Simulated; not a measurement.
Reactions of CH$_{3}$AlClFO, SMILES `O[CH2][Al]([F])[Cl]`.

Program: an electronic-structure code. Geometries: PBE0-D4/def2-TZVP. ΔE: electronic, gas phase. CBS: MP2 limit from def2 TZ/QZ plus the TZ coupled-cluster correction, frozen cores. This one scheme is used for every species. Functionals use def2-TZVPP. For Br, Ga, Ge outer-core shells are correlated without core-valence functions, which leaves a few kJ/mol of doubt a bond. Scalar relativity is left out up to krypton. One conformer a species, not always the lowest. Close contacts that the SMILES don't draw, and that count in the energies: O···B 1.68 Å in `BCO`.

```csv
reaction,CCSD(T)/CBS(def2) (kcal/mol)
`O[CH2][Al]([F])[Cl]` + HBr → `[F][Al]([Cl])[Br]` + CH₃OH,-41.6
`O[CH2][Al]([F])[Cl]` + `COB(N)O` → `O[CH2][Al]([OH])[Cl]` + `COB(N)F`,?
`O[CH2][Al]([F])[Cl]` + `CO[Si](O)(O)O` → `O[Si](O)(O)[O][Al]([F])[Cl]` + `CCO`,-60.3
`O[CH2][Al]([F])[Cl]` + CH₃NH₂ → `C[NH][Al]([F])[Cl]` + CH₃OH,-26.9
`O[CH2][Al]([F])[Cl]` + `CO[SiH2]Cl` → `C[O][Al]([F])[Cl]` + `OC[SiH2]Cl`,-7.9
`O[CH2][Al]([F])[Cl]` + `C[CH2][GaH][NH2]` → `[CH3][Al]([F])[CH2]O` + `[NH2][GaH][CH2]Cl`,44.0
`O[CH2][Al]([F])[Cl]` + `[SiH3][GeH2][Cl]` → `[F][Al]([Cl])[Cl]` + `O[CH2][GeH2][SiH3]`,?
`O[CH2][Al]([F])[Cl]` + H–F → `[F][Al]([F])[Cl]` + CH₃OH,?
`O[CH2][Al]([F])[Cl]` + `O[SiH2]CBr` → `[F][Al]([Cl])[Br]` + `OCC[SiH2]O`,-49.8
`O[CH2][Al]([F])[Cl]` + `B[Si](C)(C)C` → `C[Si](C)(C)[Al]([F])[Cl]` + `BCO`,-13.6
```

Task: Fill in the missing values. (Best estimate.)

Result: The calculation gave: `O[CH2][Al]([F])[Cl]` + `COB(N)O` → `O[CH2][Al]([OH])[Cl]` + `COB(N)F`: +4.8 kcal/mol; `O[CH2][Al]([F])[Cl]` + `[SiH3][GeH2][Cl]` → `[F][Al]([Cl])[Cl]` + `O[CH2][GeH2][SiH3]`: -18.5 kcal/mol; `O[CH2][Al]([F])[Cl]` + H–F → `[F][Al]([F])[Cl]` + CH₃OH: -46.0 kcal/mol.

Largest T1 diagnostic: 0.013, for `[NH2][GaH][CH2]Cl`.

Wall-clock times of runs on species here (2 to 16 atoms): PBE0-D4/def2-TZVPP single point (28 runs), 0.15 to 15 s each on 2 to 4 threads, plus one NVIDIA H100 GPU for one of the runs; PBE0-D4/def2-TZVP vibrational analysis (23 runs), 1.2 s to 4.7 min each on 2 to 4 threads, plus one NVIDIA H100 GPU for 2 of the runs. They ran on various AMD EPYC, Arm Neoverse and Intel Xeon processors (where recorded). Some hosts and some GPUs were shared, so the times are rough. The program was a development build.
